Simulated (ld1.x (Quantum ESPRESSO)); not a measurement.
# H: excitation energies, all-electron against TM

ld1.x (Quantum ESPRESSO) 7.5 input, shortened:

```
&input
   title='H', zed=1., rel=1, dft='PZ', iswitch=3,
   config='1s1'
 /
 &inputp
   pseudotype=2, tm=.true., lloc=-2, rcloc=0.85,
   nlcc=.false.
 /
1
1S  1  0   1.00   0.00  0.95  0.95  0.0
 &test
   configts(1)='1s1'
 /
```

Energies are relative to the spin-unpolarised reference configuration 1s1; without spin polarisation the order of configurations can differ from experiment. Spin-polarised rows fill each open shell by Hund’s rule, majority spin first.

```csv
valence configuration,charge,ΔE all-electron (eV),error AE − PS (meV)
1s0.5,+0.5,4.645,+0.4
1s1 (spin-polarised),0,-0.897,-1.6
1s0.5 (spin-polarised),+0.5,4.258,-0.6
```

The calculation behind this took 0.25 s of wall time on one thread (processor not recorded).
